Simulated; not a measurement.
Charge is removed step by step from the 5f7/2 level of the fermium ion Fm2+, starting from [Rn] 5f(5/2: 6, 7/2: 6). All-electron calculation, Dirac Kohn-Sham, BLYP, spin-unpolarised, spherical densities, finite nucleus; Fermi nuclear charge, rms radius 5.89 fm (estimated from 0.836 A^(1/3) + 0.57 fm). Program: a radial shooting solver on a logarithmic mesh with Libxc functionals.

removed (e)	E - E(0) (eV)	eigenvalue (eV)	E minus straight line (eV)
0	0.000	-18.373	0.000
0.125	2.406	-20.132	-0.802
0.25	5.034	-21.923	-1.382
0.375	7.888	-23.744	-1.737
0.5	10.972	-25.593	-1.862
0.625	14.288	-27.470	-1.754
0.75	17.840	-29.374	-1.410
0.875	21.632	-31.303	-0.826
1	25.667	-33.258	0.000

Removing the whole electron costs 25.667 eV by Delta-SCF, against 18.373 eV from minus the eigenvalue at the starting occupation. Slater's transition state (half an electron removed) gives 25.593 eV. Integrating minus the eigenvalue over the occupation (Janak's theorem) gives 25.667 eV. The mean slope of the eigenvalue, de/dn, is 14.9 eV per electron. Ionisation energy of Fm2+ in the NIST Atomic Spectra Database: 23.2 eV (semi-empirical).

Beside tabulated values, note that spin-unpolarised runs miss the spin-polarisation part of the exchange energy of open shells.

Cost: 9 timed runs behind this needed 0.18 to 0.19 s of wall time each (median 0.18 s), on one thread (processor not recorded).
